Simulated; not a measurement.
Reactions of CH$_{5}$NO, SMILES `CON`.

Calculated with an electronic-structure code (gas phase, PBE0-D4/def2-TZVP geometries, no zero-point term in ΔE). CCSD(T)/CBS is the MP2 limit (def2-TZVPP, def2-QZVPP) plus CCSD(T) − MP2 in def2-TZVPP, frozen cores. Small cases extrapolate CCSD(T) itself. DFT in def2-TZVPP. Open shells (•) are unrestricted, without spin–orbit coupling. Spin–orbit coupling would lower the free atoms: a little for C, O. Each species was taken in one conformer, which may not be the lowest.

| reaction | HF/CBS(def2) (kcal/mol) | ωB97M-V (kcal/mol) | MP2/CBS(def2) (kcal/mol) | revPBE-D4 (kcal/mol) |
| --- | --- | --- | --- | --- |
| `CON` + `B[SiH2]O` → `B[SiH2]OC` + `NO` | 2.6 | 2.9 | 3.2 | 2.8 |
| `CON` → `[CH2]` (triplet) + `NO` | 62.1 | 95.6 | 96.6 | 93.5 |
| `CON` + `[SH][Al]([Cl])[Cl]` → `C[S][Al]([Cl])[Cl]` + `NO` | -1.8 | -4.6 | -6.6 | -5.6 |
| `CON` → C• + 5 H• + N• + O• | 425.9 | 648.1 | 652.1 | 645.4 |

Question: Give the CCSD(T)/CBS values in the same order. (Estimate.)

Answer: Computed: 2.9, 94.1, -5.4, 643.9 kcal/mol.

Largest T1 diagnostic: 0.012, for `B[SiH2]O`.

Extrapolated directly: `CON` → `[CH2]` (triplet) + `NO`; `CON` → C• + 5 H• + N• + O•.

Wall times of runs on species here (3 to 11 atoms): revPBE-D4/def2-TZVPP single point (7 runs), 0.46 to 8.6 s each; PBE0-D4/def2-TZVP vibrational analysis (7 runs), 1.9 s to 4.3 min each. They ran on 2 to 4 threads of various AMD EPYC and Arm Neoverse processors. The hosts were shared, and the program was a development build.
